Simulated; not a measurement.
The numbers below are computed, except where a source is named.
Initial-state core-level shifts of neutral roentgenium when its valence configuration changes from [Rn] 5f14 6d10 7s1. Level of theory: scalar-relativistic Kohn-Sham, PBE, spin-polarised, spherical densities, finite nucleus; open shells are filled with parallel spins first (spin-orbit coupling, left out, can overturn this in heavy ions); Fermi nuclear charge, rms radius 6.05 fm (estimated from 0.836 A^(1/3) + 0.57 fm) (a radial shooting solver on a logarithmic mesh with Libxc functionals). Shifts are changes of the shell-averaged eigenvalues in eV (positive: less bound); the change of the density at the nucleus, which sets a Mossbauer isomer shift, is in e/bohr^3, on a base of 3.697e+07.

| valence | 3s | 4s | 4f | 6p | density at nucleus |
|---|---|---|---|---|---|
| 5f14 6d10 7p1 | -2.504 | -2.515 | -2.516 | -2.554 | -1424 |
| 5f13 6d10 7s1 7p1 | -13.642 | -13.340 | -13.353 | -6.585 | +893 |
| 5f13 6d9 7s1 7p2 | -17.726 | -17.408 | -17.418 | -10.347 | +1088 |
| 5f14 6d9 7s2 | -1.709 | -1.692 | -1.691 | -1.492 | +1575 |
| 5f14 6d10 7s0.5 7p0.5 | -1.322 | -1.328 | -1.328 | -1.351 | -692 |
| 5f14 6d9 7s0.5 7p1.5 | -5.223 | -5.221 | -5.220 | -5.039 | -595 |
| 5f14 6d9.5 7s1 7p0.5 | -2.107 | -2.105 | -2.104 | -2.027 | +89 |
| 5f13 6d10 7s2 | -11.130 | -10.816 | -10.829 | -4.034 | +2360 |
| 5f13.5 6d10 7s1 7p0.5 | -6.795 | -6.650 | -6.657 | -3.319 | +442 |

Timing: 10 timed runs behind this took 0.4 to 0.41 s of wall time each (median 0.4 s), on one thread (processor not recorded).
